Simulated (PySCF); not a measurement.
PySCF was given this input:
```python
from pyscf import gto, scf, mcscf
import numpy

mol = gto.M(
    atom='''
Si   -0.82331107   -0.53701214   -0.18186618
Cl   -1.43052452    1.40446102    0.02250962
B     1.15245682   -0.59923392    0.05893940
O     1.88461641   -1.73755811   -0.01333124
O     1.88844685    0.50473775    0.31186821
H    -1.33451043   -0.97426488   -1.48952425
H    -1.62220100   -1.30376126    0.78578821
H     1.43265036   -2.55934554   -0.18948391
H     1.42254267    1.33843686    0.37369031
''',
    basis='6-31g',
    verbose=4,
)

mf = scf.RHF(mol)
mf.kernel()
mc = mcscf.CASSCF(mf, 6, 4)
mc.fix_spin_(ss=0.0)
mc.kernel()
occ = numpy.linalg.eigvalsh(mc.fcisolver.make_rdm1(mc.ci, mc.ncas, mc.nelecas))[::-1]
ss = mc.fcisolver.spin_square(mc.ci, mc.ncas, mc.nelecas)[0]
print('natural occupations', occ.round(4), ' <S^2>', round(ss, 4))
```

**Question.** What does this run give for the SCF-reference Mulliken (on the basis functions themselves) charges in atom order, SCF-reference dipole moment, SCF-reference HOMO-LUMO gap, total energy, number of basis functions, natural occupations of the active orbitals?

**Answer.** 
```
Property                                                                                                                                                          Result
--------------------------------------------------------------------------------  --------------------------------------------------------------------------------------
SCF-reference Mulliken (on the basis functions themselves) charges in atom order  Si1 0.76, Cl2 -0.43, B3 0.59, O4 -0.75, O5 -0.75, H6 -0.15, H7 -0.15, H8 0.43, H9 0.44
SCF-reference dipole moment                                                                                                                                       3.18 D
SCF-reference HOMO-LUMO gap                                                                                                                                     14.08 eV
total energy                                                                                                                                                -925.1544 Eh
number of basis functions                                                                                                                                             61
natural occupations of the active orbitals                                                                                            1.98, 1.97, 0.02, 0.01, 0.00, 0.00
```

**Question.** Roughly what does it cost on one core?

**Answer.** around 16 core-seconds (rough).
